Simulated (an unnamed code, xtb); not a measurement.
## Relaxing a trial structure of C6H3FTi

The starting geometry of this gas-phase singlet is a given trial structure shaken by 0.3 Å.

```yaml
atoms:
  - { symbol: C, position_ang: [-0.9729, 0.3368, 3.0327] }
  - { symbol: C, position_ang: [-0.9782, 0.1844, 1.5876] }
  - { symbol: C, position_ang: [0.9302, 1.0850, -1.5270] }
  - { symbol: C, position_ang: [1.7610, 2.4917, -2.0870] }
  - { symbol: C, position_ang: [-0.3580, -2.2130, -1.1145] }
  - { symbol: C, position_ang: [0.7843, -2.9188, -1.0445] }
  - { symbol: F, position_ang: [-1.9633, 0.6801, -0.7640] }
  - { symbol: Ti, position_ang: [-0.7657, -0.2562, -0.1310] }
  - { symbol: H, position_ang: [-0.7423, 0.0764, 4.0418] }
  - { symbol: H, position_ang: [2.0259, 2.8424, -1.5433] }
  - { symbol: H, position_ang: [0.4780, -4.2098, -1.2628] }
```

Guess where an optimisation with r2SCAN-D4/def2-SVP ends from this start.

It ends as a structure given below by its coordinates. Distances that change by over a tenth: C1–C2 (1.45 → 1.23 Å), C2–Ti8 (1.79 → 2.01 Å), C3–C4 (1.73 → 1.23 Å), C3–Ti8 (2.57 → 2.01 Å), C4–H10 (0.70 → 1.08 Å), C6–H11 (1.34 → 1.08 Å).

The energy falls by 18.18 eV over 12 steps:

```
step  E − E(last) (eV)
   1            18.183
   2             7.351
   3             3.857
   5             1.170
   6             0.660
   7             0.215
   8             0.012
  10             0.001
  11             0.000
  12             0.000
```

Final geometry (Å):

| atom | x (Å) | y (Å) | z (Å) |
| --- | --- | --- | --- |
| C | -0.7752 | 0.2137 | 2.8534 |
| C | -0.7415 | 0.1236 | 1.6248 |
| C | 0.6970 | 1.2782 | -1.0649 |
| C | 1.5418 | 2.0733 | -1.4809 |
| C | -0.0669 | -1.8850 | -0.8543 |
| C | 0.3112 | -3.0227 | -1.1399 |
| F | -2.2244 | 0.3032 | -1.0690 |
| Ti | -0.6699 | -0.0269 | -0.3789 |
| H | -0.8009 | 0.2917 | 3.9279 |
| H | 2.2831 | 2.7668 | -1.8426 |
| H | 0.6451 | -4.0169 | -1.3876 |

From the same start GFN2-xTB reaches the same bonding as this run.

From so rough a start the end depends on the optimiser's path, so another program may land elsewhere. No frequencies were run, so the end isn't proven a minimum. Run with the unnamed code, 62 s on 2 threads of Arm Neoverse V2, on a shared host.
